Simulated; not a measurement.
`[GaH2][GeH3]` + `FC1CC1` → `F[C@H]1C[C@@H]1[GeH3]` + `[GaH3]`  (formal exchange of groups at a Ge–Ga bond)

Program: an electronic-structure code. Geometries: PBE0-D4/def2-TZVP. ΔE: electronic, gas phase. CCSD(T)/CBS adds triple-zeta CCSD(T) − MP2 to the extrapolated MP2 energy (def2 sets, frozen cores). DFT in def2-TZVPP. B3LYP here is the variant with VWN-RPA as its local correlation; programs differ in this. For Ga, Ge outer-core shells are correlated without core-valence functions, which leaves a few kJ/mol of doubt a bond. Scalar relativity is left out up to krypton.

`[GaH2][GeH3]`:

Cartesian coordinates in Å:
```
Ga -0.159 1.353 -0.375
Ge 0.137 -0.980 0.292
H 0.483 1.884 -1.707
H -1.015 2.336 0.504
H -0.001 -1.194 1.811
H -0.945 -1.849 -0.384
H 1.501 -1.550 -0.141
```

`FC1CC1`:

Z-matrix (Å, degrees):
```
C
C 1 1.482
C 1 1.482 2 61.3
F 1 1.365 2 117.6 3 -108.0
H 1 1.084 2 120.4 3 110.4
H 2 1.083 1 118.6 3 -109.0
H 2 1.083 1 116.4 3 106.8
H 3 1.083 1 116.4 2 -106.8
H 3 1.083 1 118.6 2 109.0
```

`F[C@H]1C[C@@H]1[GeH3]`:

Cartesian coordinates in Å:
```
F -0.446 -2.183 1.266
C 0.015 -1.323 0.312
C -0.966 -0.787 -0.656
C -0.382 0.105 0.426
Ge 0.864 1.529 0.002
H 1.014 -1.598 -0.011
H -1.994 -1.102 -0.523
H -0.659 -0.647 -1.686
H -1.058 0.304 1.251
H 0.110 2.779 -0.481
H 1.785 1.032 -1.128
H 1.717 1.893 1.229
```

`[GaH3]`:

Z-matrix (Å, degrees):
```
Ga
H 1 1.568
H 1 1.568 2 120.0
H 1 1.568 2 120.0 3 -179.9
```

```json
{"level": "PBE-D4", "ΔE (kJ/mol)": "59.6", "difference from CCSD(T)/CBS": "9.2"}
{"level": "r2SCAN-D4", "ΔE (kJ/mol)": "56.0", "difference from CCSD(T)/CBS": "5.6"}
{"level": "PBE0-D4", "ΔE (kJ/mol)": "58.2", "difference from CCSD(T)/CBS": "7.8"}
{"level": "B3LYP-D4", "ΔE (kJ/mol)": "56.7", "difference from CCSD(T)/CBS": "6.3"}
{"level": "ωB97X-V", "ΔE (kJ/mol)": "49.4", "difference from CCSD(T)/CBS": "-1.0"}
{"level": "ωB97M-V", "ΔE (kJ/mol)": "51.0", "difference from CCSD(T)/CBS": "0.6"}
{"level": "B2PLYP", "ΔE (kJ/mol)": "54.7", "difference from CCSD(T)/CBS": "4.3"}
{"level": "PBE", "ΔE (kJ/mol)": "62.8", "difference from CCSD(T)/CBS": "12.4"}
{"level": "r2SCAN", "ΔE (kJ/mol)": "57.0", "difference from CCSD(T)/CBS": "6.6"}
{"level": "PBE0", "ΔE (kJ/mol)": "61.0", "difference from CCSD(T)/CBS": "10.6"}
{"level": "B3LYP", "ΔE (kJ/mol)": "61.7", "difference from CCSD(T)/CBS": "11.3"}
{"level": "HF/def2-TZVPP", "ΔE (kJ/mol)": "53.2", "difference from CCSD(T)/CBS": "2.8"}
{"level": "MP2/def2-TZVPP", "ΔE (kJ/mol)": "43.7", "difference from CCSD(T)/CBS": "-6.7"}
{"level": "SCS-MP2/def2-TZVPP", "ΔE (kJ/mol)": "43.9", "difference from CCSD(T)/CBS": "-6.5"}
{"level": "CCSD/def2-TZVPP", "ΔE (kJ/mol)": "50.1", "difference from CCSD(T)/CBS": "-0.3"}
{"level": "CCSD(T)/def2-TZVPP", "ΔE (kJ/mol)": "48.5", "difference from CCSD(T)/CBS": "-1.9"}
{"level": "HF/def2-QZVPP", "ΔE (kJ/mol)": "52.6", "difference from CCSD(T)/CBS": "2.2"}
{"level": "MP2/def2-QZVPP", "ΔE (kJ/mol)": "44.5", "difference from CCSD(T)/CBS": "-5.9"}
{"level": "SCS-MP2/def2-QZVPP", "ΔE (kJ/mol)": "44.2", "difference from CCSD(T)/CBS": "-6.2"}
{"level": "HF/CBS(def2)", "ΔE (kJ/mol)": "52.5", "difference from CCSD(T)/CBS": "2.1"}
{"level": "MP2/CBS(def2)", "ΔE (kJ/mol)": "45.5", "difference from CCSD(T)/CBS": "-4.9"}
{"level": "CCSD/CBS(def2)", "ΔE (kJ/mol)": "52.0", "difference from CCSD(T)/CBS": "1.6"}
{"level": "CCSD(T)/CBS", "ΔE (kJ/mol)": "50.4", "difference from CCSD(T)/CBS": "0"}
```

Largest T1 diagnostic among the species: 0.013.

The D4 term adds −5.0 kJ/mol with B3LYP and −2.8 kJ/mol with PBE0; it sums over pairs of atoms, weighted by their polarisabilities, and B3LYP, whose exchange is more repulsive, gets the larger term. In def2-TZVPP, CCSD(T) changes the Hartree–Fock value by −4.7 kJ/mol (the triples alone add −1.6 kJ/mol) and MP2 changes it by −9.5 kJ/mol.

CCSD(T)/CBS has its own doubt, a few kJ/mol and more with outer-core shells, so smaller differences from it don't rank the levels.

Wall times of runs on species here (4 to 12 atoms): PBE-D4/def2-TZVPP single point (4 runs), 0.7 to 3 s each on 2 to 4 threads; B3LYP-D4/def2-TZVPP single point (4 runs), 1.1 to 6 s each on 2 to 4 threads; r2SCAN-D4/def2-TZVPP single point (4 runs), 1.3 to 6 s each on 2 to 4 threads; PBE0-D4/def2-TZVP relaxation (4 runs), 2.3 to 28 s each on 2 to 4 threads; MP2/def2-QZVPP single point (3 runs), 6 to 33 s each on 2 to 4 threads; CCSD(T)/def2-QZVPP single point, 29 s on 2 threads. The processor was Arm Neoverse V1 (where recorded). Some hosts were shared with other jobs. The program was a development build.
